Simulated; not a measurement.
Q: The mean radii <r> (bohr) of the occupied orbitals of an atom or ion are listed with their occupations. All-electron calculation, Dirac Kohn-Sham, PBE, spin-unpolarised, spherical densities, point nucleus. Program: a radial shooting solver on a logarithmic mesh with Libxc functionals.

| orbital | occ. | <r> |
|---|---|---|
| 1s1/2 | 2 | 0.01216 |
| 2s1/2 | 2 | 0.05020 |
| 2p1/2 | 2 | 0.04023 |
| 2p3/2 | 4 | 0.05148 |
| 3s1/2 | 2 | 0.1304 |
| 3p1/2 | 2 | 0.1220 |
| 3p3/2 | 4 | 0.1414 |
| 3d3/2 | 4 | 0.1214 |
| 3d5/2 | 6 | 0.1270 |
| 4s1/2 | 2 | 0.2676 |
| 4p1/2 | 2 | 0.2630 |
| 4p3/2 | 4 | 0.2932 |
| 4d3/2 | 4 | 0.2810 |
| 4d5/2 | 6 | 0.2891 |

Name the element and its charge. Open shells, if any, are shared by 2j + 1.

A: Z = 99, einsteinium, charge +53: Es53+ in [Kr] 4d10. The 1s radius gives Z: for a bare nucleus <r> = (2 gamma + 1)/(2Z) with gamma = sqrt(1 - (Z/c)^2), 0.01203 bohr for Z = 99, and screening makes it slightly larger (0.01216 here). The occupations add up to 46, and the charge is Z minus that.

The calculation behind this took 0.13 s of wall time on one thread (processor not recorded).
